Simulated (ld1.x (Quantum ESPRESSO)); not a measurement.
## What one change does to a pseudopotential (polonium, ultrasoft)

```
Element                 : polonium (Po)
Generator               : ld1.x (Quantum ESPRESSO) 7.5
Type                    : ultrasoft
Functional              : PBE
Relativity              : scalar-relativistic
Frozen core             : [Kr] 4d10 4f14 5s2
Valence charge          : 22
Reference configuration : 5p6 5d10 6s2 6p4
Partial waves           : 6s (bound): rcut 1.35, rcutus 1.85 bohr; 6s channel at -0.6 Ry: rcut 1.35, rcutus 1.85 bohr; 5p (bound): rcut 1.20, rcutus 1.35 bohr; 6p (bound): rcut 1.20, rcutus 1.35 bohr; 5d (bound): rcut 0.95, rcutus 1.05 bohr; 5d channel at -1.85 Ry: rcut 0.95, rcutus 1.05 bohr
Local potential         : all-electron potential smoothed inside 0.95 bohr (lloc = -1)
Core correction         : none
Augmentation charge     : PSQ, radius 0.75 bohr
```

Change: type PAW; local potential all-electron potential smoothed inside 0.85 bohr (lloc = -1); core correction a·sin(br)/r model core, default radius (ld1.x builds one for every PAW set, though the input has nlcc=.false.); augmentation PSQ, radius 1.00 bohr.

Cutoffs: the cutoffs (Ry, on a coarse ladder) from which the occupation-weighted sum of valence levels, in a spherical-Bessel basis at the reference potential, stays within 10 and 1 mRy of its value at 400 Ry; they do not see the model core or the augmentation charge, which bear on the density cutoff. Errors are all-electron minus pseudo energies relative to the spin-unpolarised reference configuration.

Question: How do hardness, ghosts and transferability respond?

Answer: The potential gets neither clearly harder nor softer (100 Ry and 200 Ry → 100 Ry and 200 Ry); both files keep a bound ghost (s); of the 7 tests that both files solve, the error grows in 1 and shrinks in 6 by more than 15 % and 0.3 meV (median size 27.1 → 16.4 meV). Several settings change at once here, so the effects cannot be laid on one of them.

| quantity | base | changed |
| --- | --- | --- |
| cutoff, loose | 100 Ry | 100 Ry |
| cutoff, tight | 200 Ry | 200 Ry |
| bound ghosts | s | s |
| error for 5p6 5d10 6s2 6p3, meV [ΔE 9.21 eV] | +15 | -3.6 |
| error for 5p6 5d10 6s2 6p2, meV [ΔE 26.20 eV] | +41 | -11 |
| error for 5p6 5d10 6s2 6p1, meV [ΔE 51.71 eV] | +70 | -23 |
| error for 5p6 5d9 6s2 6p5, meV [ΔE 29.35 eV] | -20 | -16 |
| error for 5p6 5d10 6s2 6p0, meV [ΔE 86.31 eV] | +77 | -41 |
| error for 5p5 5d10 6s2 6p4, meV [ΔE 113.78 eV] | -27 | -151 |
| error for 5p6 5d10 6s2 6p3.5, meV [ΔE 3.69 eV] | +6.3 | -1.4 |
| s: phases at 1.99 bohr within 0.05 rad from the reference energy up to (Ry; the scan ends near 5) | to the end of the scan | n/a |
| p: phases at 1.99 bohr within 0.05 rad from the reference energy up to (Ry; the scan ends near 5) | to the end of the scan | to the end of the scan |
| d: phases at 1.99 bohr within 0.05 rad from the reference energy up to (Ry; the scan ends near 5) | 3.7 | 3.7 |
| lowest overlap eigenvalue by channel | s 0.14, p 0.04, d 0.73 | s 0.08, p 0.03, d 0.72 |

 A true bound ghost makes a file unfit for plane-wave use even where its test errors are small: the radial tests pick states by their node count and pass the ghost by.

The phases are scanned on a grid, which can step over a narrow ghost, so a range of agreement may be shorter than given.

Of two timed runs behind this, the shorter took 2.4 s of wall time and the longer 2.5 s, on one thread (processor not recorded).
